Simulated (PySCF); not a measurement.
Radial density of Ra+ (radium, charge +1)

UHF, [Rn] 7p1, 2P determinant (an excited configuration). Calculation: PySCF 2.14, in ANO-RCC-VTZP (9s8p5d3f2g, 97 functions); scalar relativity by spin-free X2C-1e.

| r (bohr) | 4πr²ρ (e/bohr) | 4πr²(ρα − ρβ) |
| --- | --- | --- |
| 0.0187 | 109.6 | 0.0011 |
| 0.0314 | 146.6 | 0.0018 |
| 0.0529 | 163.4 | 0.0003 |
| 0.0889 | 136.9 | 0.0016 |
| 0.150 | 148.9 | 0.0014 |
| 0.252 | 100.6 | 0.0051 |
| 0.423 | 80.67 | 0.0000 |
| 0.712 | 33.71 | 0.0128 |
| 1.20 | 13.63 | 0.0169 |
| 2.01 | 5.451 | 0.0230 |
| 3.39 | 0.6624 | 0.0700 |
| 5.70 | 0.2222 | 0.2200 |
| 9.58 | 0.03830 | 0.0383 |
| 16.1 | 0.0003677 | 0.0004 |

Densities and radii are taken from the X2C orbitals without a picture-change correction, which distorts them close to the nucleus.

Spin-orbit coupling, absent here, splits the open shell strongly.
